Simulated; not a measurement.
Nb2+, configuration [Kr] 4d3 (the NIST ground configuration). Calculated with a radial shooting solver on a logarithmic mesh with Libxc functionals: non-relativistic Kohn-Sham, BLYP, spin-unpolarised, spherical densities, point nucleus; relativity is left out, which matters for an element this heavy.

Unscreened Slater integrals over Kohn-Sham orbitals (hartree).

integral      value
F0(4d,4d)   0.49177
F2(4d,4d)   0.24446
F4(4d,4d)   0.15858
F0(4d,4p)   0.56785
F2(4d,4p)   0.27179
G1(4d,4p)   0.33498
G3(4d,4p)   0.20314
F0(4d,4s)   0.58489
G2(4d,4s)   0.23882
F0(4d,3d)   0.67195
F2(4d,3d)   0.11087
F4(4d,3d)  0.046456
G0(4d,3d)  0.035168
G2(4d,3d)  0.039081
G4(4d,3d)  0.029283
F0(4p,4p)   0.69271
F2(4p,4p)   0.36399
F0(4p,4s)   0.72450
G1(4p,4s)   0.49277
F0(4p,3d)   0.90032
F2(4p,3d)   0.20251
G1(4p,3d)  0.064759
G3(4p,3d)  0.062278
F0(4s,4s)   0.76154
F0(4s,3d)   0.97402
G2(4s,3d)  0.076690
F0(3d,3d)    2.1092
F2(3d,3d)    1.0370
F4(3d,3d)   0.65835

Derived for the open shells (J is the average intra-shell exchange parameter used in DFT+U). 4d: Racah B = F2/49 - 5 F4/441 = 0.003191 hartree, C = 35 F4/441 = 0.01259 hartree, C/B = 3.94, F4/F2 = 0.649, J = (F2 + F4)/14 = 0.02879 hartree.

Timing: the run behind this took 0.1 s of wall time on one thread (processor not recorded).
